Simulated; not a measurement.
Results of a calculation; reference values are marked as such.
N+, configuration [He] 2s1.5 2p2 3p0.5 (fractional occupations, a model configuration).

Code: a radial shooting solver on a logarithmic mesh with Libxc functionals. Model: scalar-relativistic Kohn-Sham, BP86, spin-unpolarised, spherical densities, finite nucleus; Fermi nuclear charge, rms radius 2.5582 fm.

Energy parts (Ry):
part                      energy
total                 -106.91889
kinetic                106.76983
electron-nucleus      -243.66497
Hartree                 42.06722
exchange-correlation   -12.09097

Orbitals (lengths in bohr, moments of r in powers of bohr; r(max) is where P^2 peaks):
| orbital | occ. | eigenvalue (Ry) | r(max) |
|---|---|---|---|
| 1s | 2 | -30.06700 | 0.1481 |
| 2s | 1.5 | -2.74241 | 0.9740 |
| 2p | 2 | -1.87545 | 0.8920 |
| 3p | 0.5 | -0.41107 | 4.217 |

The highest occupied level is 3p at -5.593 eV. Summed over all electrons, <r^2> = 19.35 bohr^2, which gives a Langevin (diamagnetic) susceptibility term of -15.3 x 10^-6 cm^3/mol. The density falls to 0.001 e/bohr^3 at r = 3.33 bohr. The electron density at the nucleus is 211.1 e/bohr^3 (large components only).

Run time: the calculation behind this took 0.05 s (wall time) on one thread (processor not recorded).
